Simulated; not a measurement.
Calculated with an electronic-structure code (gas phase, PBE0-D4/def2-TZVP geometries, no zero-point term in ΔE). CCSD(T)/CBS is the MP2 limit (def2-TZVPP, def2-QZVPP) plus CCSD(T) − MP2 in def2-TZVPP, frozen cores. DFT in def2-TZVPP. B3LYP here is the variant with VWN-RPA as its local correlation; programs differ in this. Each species was taken in one conformer, which may not be the lowest.

Reaction (redistribution): `N[SiH2][SiH](O)F` + `OCOC[SiH3]` → `N[SiH2]OC[SiH3]` + `OC[SiH](O)F`

```
             level  ΔE (kJ/mol)  difference from CCSD(T)/CBS
            PBE-D4       -124.9                         29.4
         r2SCAN-D4       -145.3                          9.0
           PBE0-D4       -134.8                         19.5
          B3LYP-D4       -148.0                          6.3
           ωB97X-V       -144.7                          9.6
           ωB97M-V       -155.3                         -1.0
            B2PLYP       -155.0                         -0.7
               PBE       -126.0                         28.3
            r2SCAN       -145.6                          8.7
              PBE0       -135.7                         18.6
             B3LYP       -149.7                          4.6
     HF/def2-TZVPP       -167.7                        -13.4
    MP2/def2-TZVPP       -161.9                         -7.6
SCS-MP2/def2-TZVPP       -161.0                         -6.7
   CCSD/def2-TZVPP       -154.8                         -0.5
CCSD(T)/def2-TZVPP       -150.8                          3.5
     HF/def2-QZVPP       -170.1                        -15.8
    MP2/def2-QZVPP       -164.7                        -10.4
SCS-MP2/def2-QZVPP       -163.9                         -9.6
      HF/CBS(def2)       -170.5                        -16.2
     MP2/CBS(def2)       -165.3                        -11.0
    CCSD/CBS(def2)       -158.2                         -3.9
       CCSD(T)/CBS       -154.3                            0
```

Largest T1 diagnostic among the species: 0.012.

In def2-TZVPP, CCSD(T) changes the Hartree–Fock value by +16.9 kJ/mol (the triples alone add +4.0 kJ/mol) and MP2 changes it by +5.8 kJ/mol. From PBE to PBE0 (25 % exact exchange), in def2-TZVPP and without D4, ΔE moves by −9.8 kJ/mol.

CCSD(T)/CBS has its own doubt, a few kJ/mol and more with outer-core shells, so smaller differences from it don't rank the levels.

Wall times of runs on species here (10 to 14 atoms): PBE-D4/def2-TZVPP single point (4 runs), 2.1 to 3.3 s each; B97M-V/def2-TZVPP single point, 4 s; r2SCAN-D4/def2-TZVPP single point (4 runs), 3.8 to 6.5 s each; wB97M-V/def2-TZVPP single point (4 runs), 9.5 to 15 s each; PBE0-D4/def2-TZVP relaxation (4 runs), 28 to 44 s each; CCSD(T)/def2-TZVPP single point (4 runs), 2.4 to 8.6 min each. They ran on 4 threads of various AMD EPYC and Arm Neoverse processors (where recorded). Some hosts were shared, and the program was a development build.
